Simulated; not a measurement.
Fractional charge and spin in the 6s shell of polonium: the spin-up occupation runs from 0 to 1 and the spin-down occupation from 0 to 1; the fullest corner is Po, [Xe] 4f14 5d10 6p(up 2, down 2) 6s(up 1, down 1). Calculated with a radial shooting solver on a logarithmic mesh with Libxc functionals: scalar-relativistic Kohn-Sham, LDA (Slater exchange, Perdew-Wang correlation), spin-polarised, spherical densities, finite nucleus; Fermi nuclear charge, rms radius of each element as measured or else 0.836 A^(1/3) + 0.57 fm. Energy (eV) above the fullest corner. The planes named below are the two flat planes that join the four corners, with an edge along up + down = one added electron.

\begin{tabular}{lrrrrr}
down \ up & 0 & 0.25 & 0.5 & 0.75 & 1 \\ \hline
0 & 52.943 & 44.159 & 35.996 & 28.442 & 21.487 \\
0.25 & 44.159 & 36.038 & 28.526 & 21.611 & 15.281 \\
0.5 & 35.996 & 28.526 & 21.652 & 15.362 & 9.641 \\
0.75 & 28.442 & 21.611 & 15.362 & 9.681 & 4.553 \\
1 & 21.487 & 15.281 & 9.641 & 4.553 & 0.000 \\
\end{tabular}

Corners above the fullest one (they belong to Po+ and the next ion): (up 1, down 0) 21.487 eV, (up 0, down 1) 21.487 eV, (up 0, down 0) 52.943 eV. With half an added electron in each spin the energy lies 0.165 eV from the planes, and with half an added electron in spin up alone -1.220 eV. The planes are only a guide here: the flat-plane condition holds for ground states with one frontier orbital, while this shell lies below other occupied shells, so the corners above the fullest one are inner-hole states and not the ground states of those ions.

Time and hardware: 15 timed runs behind this needed 0.36 to 0.39 s of wall time each (median 0.38 s), on one thread (processor not recorded).
